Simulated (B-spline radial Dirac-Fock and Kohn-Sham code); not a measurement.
Binding energies of Pu¹⁶⁺ at several levels of theory

System: Pu¹⁶⁺ in the configuration [Xe] 4f14 5d10.

The density-functional columns are spherical, spin-unpolarised Dirac-Kohn-Sham results without Breit or QED terms: −ε is minus the orbital energy of the initial state and ΔSCF the difference of two total energies. The reference in the last column comes from relaxed Dirac-Fock hole states (ΔSCF) with Breit and QED corrections and a finite nucleus. All numbers are from a radial atomic solver, in eV; a selection of levels is shown. The Kohn-Sham columns are given as differences from the reference. For the 1s level of heavy atoms much of the gap between ΔSCF and the reference is the Breit and QED part, -794.0 eV here; for other levels the error of the functional can be larger.

```
level  LDA −ε − DF  LDA ΔSCF − DF  Dirac-Fock
   1s        -13.6         +792.7    122091.5
   2s       -193.0          -30.8     23422.1
2p1/2       -115.7          +95.4     22575.4
2p3/2       -161.9           +1.3     18365.0
   3s       -125.5          -70.7      6249.3
3p1/2        -99.9          -40.9      5866.2
3p3/2       -102.1          -50.9      4882.1
3d3/2        -77.2          -16.7      4282.6
3d5/2        -80.4          -22.5      4087.9
   4s        -77.1          -48.9      1870.7
4p1/2        -66.2          -37.9      1696.5
4p3/2        -64.7          -38.6      1434.0
4d3/2        -49.9          -23.6      1156.8
4d5/2        -49.7          -24.0      1108.8
4f5/2        -27.9           -1.1       741.8
4f7/2        -28.3           -1.8       729.4
   5s        -30.7          -14.0       649.7
5p1/2        -24.7           -8.4       578.0
5p3/2        -25.3          -10.3       511.8
5d3/2        -12.9           +1.2       400.0
5d5/2        -13.1           +0.7       389.4
```

For the outermost level NIST gives 389 ± 3 eV (theoretical); the differences from it are LDA −ε -12.62, LDA ΔSCF +1.15, Dirac-Fock +0.43 eV.

Values without a named source are computed, but for edge energies of neutral atoms, which are taken from tables.
